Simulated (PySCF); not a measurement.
Screening by computed properties: pick the candidate that meets the target.

All species are isolated and taken at one optimised geometry, non-relativistic unless stated. Electronic properties by PySCF.

The conformers computed, where there is a choice (atom-mapped SMILES and torsion angles):
- `[CH3:1][C:2](=[S:3])[S:4][SiH2:5][Cl:6]`: C1–C2–S4–Si5 178°, C2–S4–Si5–Cl6 -72°
- `[O:1]=[C:2]([CH2:3][CH:4]([F:5])[F:6])[NH:7][SiH3:8]`: O1–C2–C3–C4 -28°, C2–C3–C4–F5 -84°, O1–C2–N7–Si8 0°
- `[CH2:1]=[CH:2][Si@@H:3]1[CH2:4][SiH2:5][C@@H:6]1[CH3:7]`: C1–C2–Si3–C4 34°
- `[CH2:1]=[C:2]([CH3:3])[SiH:4]1[CH2:5][SiH2:6][CH2:7]1`: C1–C2–Si4–C5 135°
- `[CH:1]#[C:2][SiH2:3][C:4]([CH3:5])([CH3:6])[SiH3:7]`: C2–Si3–C4–C5 -60°
- `[CH3:1][C:2]#[C:3][SiH2:4][CH2:5][CH2:6][SiH3:7]`: C3–Si4–C5–C6 -57°, Si4–C5–C6–Si7 180°
- `[CH:1]#[C:2][CH:3]([C:4]#[CH:5])/[N:6]=[CH:7]/[CH2:8][F:9]`: C2–C3–N6–C7 122°, N6–C7–C8–F9 175°

Problem. Wanted: lowest triplet excitation (Tamm–Dancoff) above 3.8 eV (TDA PBE0/def2-SVPD) and HOMO energy above -8 eV (PBE0/def2-SVPD), at GFN2-xTB geometries. Which candidate meets both?
A. `CC(=S)S[SiH2]Cl`
B. `C=C[Si@@H]1C[SiH2][C@@H]1C`
C. `C#Cc1cccc(C#N)c1`
D. `O=C(CC(F)F)N[SiH3]`

Solution. B. Computed values:
| species | lowest triplet excitation (Tamm–Dancoff) | HOMO energy |
| --- | --- | --- |
| CC(=S)S[SiH2]Cl | 2.34 eV | -6.68 eV |
| C#Cc1cccc(C#N)c1 | 3.43 eV | -7.52 eV |
| C=C[Si@@H]1C[SiH2][C@@H]1C | 4.11 eV | -7.32 eV |
| O=C(CC(F)F)N[SiH3] | 5.34 eV | -8.18 eV |

Problem. Wanted: lowest singlet excitation above 6.1 eV (TDDFT PBE0/def2-SVPD) and dipole moment below 1.3 D (PBE0/def2-SVPD), at GFN2-xTB geometries. Which candidate meets both?
A. `C#Cc1cccc(C#N)c1`
B. `O=C(CC(F)F)N[SiH3]`
C. `C#C[SiH2]C(C)(C)[SiH3]`
D. `C=C(C)[SiH]1C[SiH2]C1`
E. `C=C1C[C@](F)(C#N)C1=C`
F. `CC(=S)S[SiH2]Cl`

Solution. C. Computed values:
```csv
species,lowest singlet excitation,dipole moment
CC(=S)S[SiH2]Cl,2.75 eV,1.62 D
C#Cc1cccc(C#N)c1,4.74 eV,4.41 D
C=C1C[C@](F)(C#N)C1=C,5.04 eV,3.94 D
O=C(CC(F)F)N[SiH3],5.82 eV,3.76 D
C=C(C)[SiH]1C[SiH2]C1,5.96 eV,0.42 D
C#C[SiH2]C(C)(C)[SiH3],6.16 eV,0.92 D
```

Problem. Wanted: HOMO–LUMO gap between 6 eV and 7.3 eV (PBE0/def2-SVPD) and electronic spatial extent ⟨r²⟩ about the centre of nuclear charge above 1570 bohr² (PBE0/def2-SVPD), at GFN2-xTB geometries. Which candidate meets both?
A. `O=C(CC(F)F)N[SiH3]`
B. `C#Cc1cccc(C#N)c1`
C. `C#CC(C#C)/N=C/CF`
D. `CC#C[SiH2]CC[SiH3]`
E. `C=C[Si@@H]1C[SiH2][C@@H]1C`
F. `C=C(C)[SiH]1C[SiH2]C1`
G. `C=C1C[C@](F)(C#N)C1=C`

Solution. C. Computed values:
| species | HOMO–LUMO gap | electronic spatial extent ⟨r²⟩ about the centre of nuclear charge |
| --- | --- | --- |
| C=C1C[C@](F)(C#N)C1=C | 5.39 eV | 1092 bohr² |
| C#Cc1cccc(C#N)c1 | 5.61 eV | 1530 bohr² |
| C=C[Si@@H]1C[SiH2][C@@H]1C | 6.53 eV | 1176 bohr² |
| C#CC(C#C)/N=C/CF | 6.93 eV | 1637 bohr² |
| C=C(C)[SiH]1C[SiH2]C1 | 7.05 eV | 1298 bohr² |
| CC#C[SiH2]CC[SiH3] | 7.61 eV | 2012 bohr² |
| O=C(CC(F)F)N[SiH3] | 8.00 eV | 1605 bohr² |

Problem. Wanted: smallest rotational constant between 0.9 GHz and 1.1 GHz (GFN2-xTB) and static isotropic polarisability above 111 au (PBE0/def2-SVPD), at GFN2-xTB geometries. Which candidate meets both?
A. `[SiH3]CC[SiH2]C#CC`
B. `c1(cc(C#N)ccc1)C#C`
C. `CC(=S)S[SiH2]Cl`
D. `C#C[SiH2]C(C)(C)[SiH3]`
E. `C=C1C[C@](F)(C#N)C1=C`

Solution. D. Computed values:
| species | smallest rotational constant | static isotropic polarisability |
| --- | --- | --- |
| [SiH3]CC[SiH2]C#CC | 0.564 GHz | 116.2 au |
| c1(cc(C#N)ccc1)C#C | 0.690 GHz | 110.0 au |
| CC(=S)S[SiH2]Cl | 0.848 GHz | 106.1 au |
| C#C[SiH2]C(C)(C)[SiH3] | 0.938 GHz | 111.8 au |
| C=C1C[C@](F)(C#N)C1=C | 1.249 GHz | 86.2 au |

Run times: 9 timed runs behind this (TDDFT PBE0/def2-SVPD; inputs of 11 to 19 atoms) took 38 s to 2.5 min of wall time each (median 53 s), on one thread of various Arm Neoverse and Intel Xeon processors (where recorded). Some hosts were shared with other jobs, which can slow a run.
